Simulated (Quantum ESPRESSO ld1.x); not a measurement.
A nucleus of charge 90.8 with 89 electrons, configuration [Rn] 5f2 6d1. Method: Dirac Kohn-Sham, PBE, spin-unpolarised, spherical densities, point nucleus; open shells are shared between the two j in proportion to 2j + 1; computed with ld1.x of Quantum ESPRESSO 7.5.

Radial electron density D(r) = 4 pi r^2 rho(r):

r (bohr)  D(r) (e/bohr)
0.002609          67.90
0.003062          79.43
0.003565          90.99
0.00415           102.7
0.00487           114.6
0.005669          124.7
0.006653          133.1
0.007745          138.2
0.009017          140.0
0.01058           138.1
0.01232           133.7
0.01446           127.8
0.01683           123.5
0.01959           123.1
0.02299           129.0
0.02677           140.7
0.03141           156.4
0.03657           169.6
0.04291           175.3
0.04995           170.0
0.05815           157.0
0.06824           144.0
0.07945           141.6
0.09323           152.3
0.1085            166.0
0.1264            168.2
0.1483            150.0
0.1726            122.5
0.2026            104.2
0.2358            107.0
0.2767            119.1
0.3222            118.5
0.3751            98.43
0.4401            68.79
0.5124            48.46
0.6013            39.77
0.7               36.48
0.8149            31.22
0.9563            23.22
1.113             16.50
1.306             12.12
1.521             9.669
1.771             7.544
2.078             5.192
2.419             3.167
2.839             1.633
3.305            0.7828
3.878            0.3352
4.515            0.1407
5.256           0.05339
6.168           0.01595
7.18           0.003916
8.426         0.0006358

D(r) has 4 maxima, at r = 0.00902, 0.0429, 0.119, 0.297 bohr, and minima at 0.0184, 0.0757, 0.213 bohr, inside which lie 2.06, 10.92, 30.10 electrons.

The calculation behind this took 1.4 s of wall time on one thread (processor not recorded).
